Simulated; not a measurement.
The argon ion Ar4+, configuration [Ne] 3s2 3p2 (the NIST ground configuration). Method: non-relativistic Kohn-Sham, PBE, spin-polarised, spherical densities, point nucleus; open shells are filled with parallel spins first; computed with a radial shooting solver on a logarithmic mesh with Libxc functionals.

Local quantities along the radius. ELF = 1/(1 + alpha^2) is the electron localisation function; alpha = (tau - tau_W)/tau_unif compares the Pauli kinetic energy density with that of the uniform gas (summed over spins); 4 pi r^2 rho is in e/bohr; -r V(r) is the screened charge that the Kohn-Sham potential of spin up presents (atomic units).

| r (bohr) | ELF | alpha | 4 pi r^2 rho | -r V(r) |
|---|---|---|---|---|
| 0.002797 | 1.000 | 0.01071 | 0.3429 | 17.89 |
| 0.003154 | 1.000 | 0.01090 | 0.4303 | 17.87 |
| 0.003556 | 1.000 | 0.01111 | 0.5391 | 17.85 |
| 0.004009 | 1.000 | 0.01136 | 0.6743 | 17.82 |
| 0.004521 | 1.000 | 0.01164 | 0.8415 | 17.80 |
| 0.005097 | 1.000 | 0.01197 | 1.048 | 17.77 |
| 0.005701 | 1.000 | 0.01233 | 1.283 | 17.73 |
| 0.006428 | 1.000 | 0.01277 | 1.588 | 17.70 |
| 0.007247 | 1.000 | 0.01329 | 1.961 | 17.65 |
| 0.008171 | 1.000 | 0.01390 | 2.411 | 17.61 |
| 0.009213 | 1.000 | 0.01463 | 2.952 | 17.55 |
| 0.01039 | 1.000 | 0.01549 | 3.597 | 17.49 |
| 0.01171 | 1.000 | 0.01653 | 4.360 | 17.42 |
| 0.01321 | 1.000 | 0.01779 | 5.253 | 17.34 |
| 0.01489 | 1.000 | 0.01932 | 6.286 | 17.25 |
| 0.01679 | 1.000 | 0.02122 | 7.465 | 17.15 |
| 0.01878 | 0.999 | 0.02341 | 8.696 | 17.05 |
| 0.02117 | 0.999 | 0.02635 | 10.15 | 16.92 |
| 0.02387 | 0.999 | 0.03012 | 11.71 | 16.79 |
| 0.02691 | 0.999 | 0.03502 | 13.35 | 16.63 |
| 0.03035 | 0.998 | 0.04153 | 15.02 | 16.46 |
| 0.03421 | 0.997 | 0.05032 | 16.65 | 16.27 |
| 0.03858 | 0.996 | 0.06247 | 18.14 | 16.07 |
| 0.04349 | 0.994 | 0.07964 | 19.40 | 15.84 |
| 0.04904 | 0.989 | 0.1045 | 20.32 | 15.59 |
| 0.05529 | 0.980 | 0.1415 | 20.81 | 15.32 |
| 0.06234 | 0.962 | 0.1978 | 20.82 | 15.03 |
| 0.06973 | 0.928 | 0.2779 | 20.37 | 14.74 |
| 0.07862 | 0.856 | 0.4100 | 19.45 | 14.40 |
| 0.08864 | 0.727 | 0.6128 | 18.19 | 14.04 |
| 0.09995 | 0.549 | 0.9070 | 16.80 | 13.66 |
| 0.1127 | 0.379 | 1.280 | 15.52 | 13.25 |
| 0.1271 | 0.272 | 1.635 | 14.62 | 12.81 |
| 0.1433 | 0.236 | 1.800 | 14.33 | 12.35 |
| 0.1615 | 0.264 | 1.669 | 14.76 | 11.88 |
| 0.1821 | 0.358 | 1.338 | 15.88 | 11.42 |
| 0.2053 | 0.505 | 0.9902 | 17.46 | 10.95 |
| 0.2297 | 0.645 | 0.7411 | 19.03 | 10.49 |
| 0.259 | 0.758 | 0.5655 | 20.38 | 9.993 |
| 0.292 | 0.824 | 0.4624 | 20.93 | 9.488 |
| 0.3292 | 0.856 | 0.4101 | 20.39 | 8.988 |
| 0.3712 | 0.863 | 0.3987 | 18.68 | 8.503 |
| 0.4185 | 0.842 | 0.4333 | 15.99 | 8.038 |
| 0.4718 | 0.770 | 0.5458 | 12.75 | 7.595 |
| 0.532 | 0.595 | 0.8246 | 9.523 | 7.180 |
| 0.5998 | 0.326 | 1.439 | 6.818 | 6.798 |
| 0.6763 | 0.148 | 2.396 | 4.964 | 6.427 |
| 0.7625 | 0.111 | 2.826 | 4.019 | 6.069 |
| 0.8529 | 0.181 | 2.124 | 3.784 | 5.903 |
| 0.9616 | 0.429 | 1.153 | 3.886 | 5.760 |
| 1.084 | 0.724 | 0.6168 | 3.979 | 5.583 |
| 1.222 | 0.858 | 0.4066 | 3.799 | 5.403 |
| 1.378 | 0.892 | 0.3477 | 3.274 | 5.219 |
| 1.554 | 0.883 | 0.3647 | 2.506 | 5.028 |
| 1.752 | 0.836 | 0.4421 | 1.688 | 4.835 |
| 1.976 | 0.735 | 0.6008 | 0.9938 | 4.670 |
| 2.228 | 0.549 | 0.9057 | 0.5073 | 4.570 |
| 2.511 | 0.303 | 1.516 | 0.2220 | 4.521 |
| 2.809 | 0.119 | 2.716 | 0.08792 | 4.466 |
| 3.167 | 0.030 | 5.720 | 0.02707 | 4.369 |
| 3.571 | 0.005 | 13.82 | 0.006733 | 4.257 |
| 4.026 | 0.001 | 38.85 | 0.001322 | 4.160 |
| 4.54 | 0.000 | 129.1 | 0.0002000 | 4.090 |

On this mesh the ELF has minima near r = 0.14, 0.76 bohr, which separate the shells, and maxima near 0.37 (0.86), 1.4 (0.89).

Run time: the calculation behind this took 0.15 s (wall time) on one thread (processor not recorded).
